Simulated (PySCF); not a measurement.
Intended: F$_{4}$S, charge +1, doublet, at a GFN2-xTB geometry (a state made from the parent by changing its charge; the spin is typed, not shown lowest), PySCF with DF-MP2/cc-pVDZ.

The PySCF input:
```python
from pyscf import gto, scf, mp

mol = gto.M(
    atom='''
F    -0.163976    1.404868   -0.234670
S    -0.170596   -0.136410    0.169863
F    -1.305346   -0.571063   -0.972058
F     0.701655    0.088347    1.573154
F     1.070949   -0.679645   -0.668404
''',
    basis='cc-pvdz',
    charge=1,
    spin=1,
    verbose=4,
)

mf = scf.UHF(mol)
mf = mf.density_fit(auxbasis='def2-universal-jkfit')
mf.kernel()

pt = mp.MP2(mf)
pt.kernel()
print('E(MP2) = %.10f' % pt.e_tot)
```

What the program printed (banner, timings and long lists left out):

```
PySCF version 2.14.0

[INPUT] verbose = 4
[INPUT] num. atoms = 5
[INPUT] num. electrons = 51
[INPUT] charge = 1
[INPUT] spin (= nelec alpha-beta = 2S) = 1
[INPUT] symmetry False subgroup None
[INPUT] Mole.unit = angstrom
[INPUT] Symbol           X                Y                Z      unit          X                Y                Z       unit  Magmom
[INPUT]  1 F     -0.163976000000   1.404868000000  -0.234670000000 AA   -0.309869731002   2.654815761165  -0.443462029652 Bohr   0.0
[INPUT]  2 S     -0.170596000000  -0.136410000000   0.169863000000 AA   -0.322379717946  -0.257777540652   0.320994548697 Bohr   0.0
[INPUT]  3 F     -1.305346000000  -0.571063000000  -0.972058000000 AA   -2.466746437797  -1.079152669872  -1.836923397192 Bohr   0.0
[INPUT]  4 F      0.701655000000   0.088347000000   1.573154000000 AA    1.325935783932   0.166951633927   2.972830211764 Bohr   0.0
[INPUT]  5 F      1.070949000000  -0.679645000000  -0.668404000000 AA    2.023800303377  -1.284342911930  -1.263100500564 Bohr   0.0

nuclear repulsion = 288.905905499337
number of shells = 25
number of NR pGTOs = 145
number of NR cGTOs = 74
basis = cc-pvdz
ecp = {}

******** <class 'pyscf.df.df_jk.DFUHF'> ********
method = DFUHF
initial guess = minao
damping factor = 0
level_shift factor = 0
DIIS = <class 'pyscf.scf.diis.CDIIS'>
diis_start_cycle = 1
diis_space = 8
diis_damp = 0
SCF conv_tol = 1e-09
SCF conv_tol_grad = None
SCF max_cycles = 50
direct_scf = False
number electrons alpha = 26  beta = 25
Set gradient conv threshold to 3.16228e-05
******** <class 'pyscf.df.df.DF'> ********
auxbasis = def2-universal-jkfit
init E= -795.764116440594

cycle= 1 E= -794.392094153445  delta_E= 1.37  |g|= 0.816  |ddm|= 1.66
cycle= 2 E= -794.59003725584  delta_E= -0.198  |g|= 0.59  |ddm|= 1.02
cycle= 3 E= -794.713469225222  delta_E= -0.123  |g|= 0.0865  |ddm|= 0.356
cycle= 4 E= -794.720100464457  delta_E= -0.00663  |g|= 0.044  |ddm|= 0.0892
cycle= 5 E= -794.723655952991  delta_E= -0.00356  |g|= 0.0219  |ddm|= 0.0874
cycle= 6 E= -794.724763793601  delta_E= -0.00111  |g|= 0.0155  |ddm|= 0.0488
cycle= 7 E= -794.725260912725  delta_E= -0.000497  |g|= 0.00768  |ddm|= 0.0358
cycle= 8 E= -794.72546353612  delta_E= -0.000203  |g|= 0.00203  |ddm|= 0.0351
cycle= 9 E= -794.725472274197  delta_E= -8.74e-06  |g|= 0.000988  |ddm|= 0.00555
cycle= 10 E= -794.725474995721  delta_E= -2.72e-06  |g|= 0.000575  |ddm|= 0.0029
cycle= 11 E= -794.725476324216  delta_E= -1.33e-06  |g|= 0.000228  |ddm|= 0.00248
cycle= 12 E= -794.725476503739  delta_E= -1.8e-07  |g|= 0.000101  |ddm|= 0.000993
cycle= 13 E= -794.725476522065  delta_E= -1.83e-08  |g|= 3.56e-05  |ddm|= 0.000301
cycle= 14 E= -794.725476524212  delta_E= -2.15e-09  |g|= 1.44e-05  |ddm|= 8.54e-05
cycle= 15 E= -794.725476524674  delta_E= -4.62e-10  |g|= 7.72e-06  |ddm|= 3.41e-05
Extra cycle  E= -794.725476524762  delta_E= -8.73e-11  |g|= 5.86e-06  |ddm|= 9.67e-06
converged SCF energy = -794.725476524762  <S^2> = 0.83217113  2S+1 = 2.0805491

******** <class 'pyscf.mp.dfump2.DFUMP2'> ********
nocc = (np.int64(26), np.int64(25)), nmo = (74, 74)
E(DFUMP2) = -795.638110335958  E_corr = -0.912633811196127
E(SCS-DFUMP2) = -795.600123874728  E_corr = -0.874647349966006
E_corr(same-spin) = -0.254438334772323
E_corr(oppo-spin) = -0.658195476423804
E(MP2) = -795.6381103360
```

Task: Diagnose this run.

Result: frozen was left out, so core electrons are correlated in a valence basis. The run ends without an error, but with the wrong result: -795.63811 Eh against -795.62214 Eh for the correct input (-10.02 kcal/mol). Signs: MP2 correlation energy -0.9126 Eh in place of -0.8967 Eh. Mend: frozen=9.
```diff
-pt = mp.MP2(mf)
+pt = mp.MP2(mf, frozen=9)
 pt.kernel()
```
